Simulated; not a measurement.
The numbers below are computed, except where a source is named.
All-electron atom: Fr II in [Rn] (the NIST ground configuration).

Level of theory: Dirac Kohn-Sham, BLYP, spin-unpolarised, spherical densities, point nucleus (a radial shooting solver on a logarithmic mesh with Libxc functionals).

Energy parts (eV):
total: -662047.50
kinetic: 790036.51
electron-nucleus: -1690734.81
Hartree: 250463.17
exchange-correlation: -11812.37

Orbitals (lengths in bohr, moments of r in powers of bohr; r(max) is where P^2 peaks):
| orbital | occ. | eigenvalue (eV) | r(max) |
|---|---|---|---|
| 1s1/2 | 2 | -101225.4 | 0.008939 |
| 2s1/2 | 2 | -18502.82 | 0.05273 |
| 2p1/2 | 2 | -17805.33 | 0.03815 |
| 2p3/2 | 4 | -14894.33 | 0.04646 |
| 3s1/2 | 2 | -4566.575 | 0.1485 |
| 3p1/2 | 2 | -4251.000 | 0.1380 |
| 3p3/2 | 4 | -3590.457 | 0.1546 |
| 3d3/2 | 4 | -3082.001 | 0.1194 |
| 3d5/2 | 6 | -2944.420 | 0.1239 |
| 4s1/2 | 2 | -1108.081 | 0.3320 |
| 4p1/2 | 2 | -968.6415 | 0.3287 |
| 4p3/2 | 4 | -801.5128 | 0.3617 |
| 4d3/2 | 4 | -576.9444 | 0.3508 |
| 4d5/2 | 6 | -545.8701 | 0.3606 |
| 4f5/2 | 6 | -252.2650 | 0.3121 |
| 4f7/2 | 8 | -244.6456 | 0.3164 |
| 5s1/2 | 2 | -225.8494 | 0.7046 |
| 5p1/2 | 2 | -174.6893 | 0.7310 |
| 5p3/2 | 4 | -138.8289 | 0.8043 |
| 5d3/2 | 4 | -65.2474 | 0.8935 |
| 5d5/2 | 6 | -60.2802 | 0.9196 |
| 6s1/2 | 2 | -33.3672 | 1.580 |
| 6p1/2 | 2 | -20.6070 | 1.775 |
| 6p3/2 | 4 | -15.9849 | 2.003 |

The highest occupied level is 6p3/2 at -15.985 eV. Summed over all electrons, <r^2> = 65.67 bohr^2, which gives a Langevin (diamagnetic) susceptibility term of -52 x 10^-6 cm^3/mol. For comparison, the ionisation energy in NIST's Atomic Spectra Database is 22 eV (semi-empirical). In exact Kohn-Sham theory the highest level is minus the ionisation energy, but local and semilocal functionals leave it too shallow, through self-interaction and a potential that decays too fast; potentials with the right tail come closer.

Run time: the calculation behind this took 0.18 s of wall time on one thread (processor not recorded).
